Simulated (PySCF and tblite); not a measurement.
Results of a calculation; reference values are marked as such.
C₄H₇F₃O, numbered as in [CH3:1][O:2][CH2:3][CH2:4][C:5]([F:6])([F:7])[F:8].

Geometries PBE0-D3(BJ)/def2-SVP; weights from PBE0-D3(BJ)/def2-TZVP energies and GFN2-xTB thermal corrections, with symmetry numbers and mirror pairs. Conformers within 4 kcal/mol (GFN2-xTB free energy) were kept, 7 at most. GIAO shieldings: PBE0/pcSseg-1. Shifts are against TMS (¹H), TMS (¹³C), CFCl3 (¹⁹F) at the same level. (PySCF 2.14, tblite 0.8.)

Torsions listed: C1–O2–C3–C4, O2–C3–C4–C5. Of a mirror pair one member is shown.

```tsv
conformer	shape	symmetry	E(GFN2) kcal/mol	E(DFT) kcal/mol
1	180°, -179°	Cs	0.06	0.00
2	-177°, 68°	C1 (pair)	1.00	0.76
3	77°, 178°	C1 (pair)	0.00	1.33
4	-68°, -56°	C1 (pair)	0.92	1.82
```

Question: How much do the weights at 298.15 K and the averaged shift of H4 depend on how the conformers are weighted?

Answer: 
```
                                                              weighting  1 (%)  2 (%)  3 (%)  4 (%)  δ (ppm)  rms dipole (D)
DFT energy with thermal terms, symmetry and mirror images (full scheme)     61     27      9      3     2.07            2.42
                             DFT energy with symmetry and mirror images     54     30     11      5     2.06            2.46
                                                        bare DFT energy     70     19      7      3     2.08            2.36
                        GFN2-xTB energy with symmetry and mirror images     25     10     54     12     2.05            2.28
                                                   GFN2-xTB free energy     32     11     50      7     2.06            2.25
                                                leading conformer alone    100      0      0      0     2.13            2.17
                                                          equal weights     25     25     25     25     2.01            2.55
                         full scheme, search stopped after three starts    100      0      0      0     2.13            2.17
```

The largest departure from the full scheme, 0.07 ppm, comes with: leading conformer alone.

The run behind this (15 atoms in its input) needed 6.6 min (wall time) on one thread of Arm Neoverse V1. The host was shared with other jobs, which can slow a run.
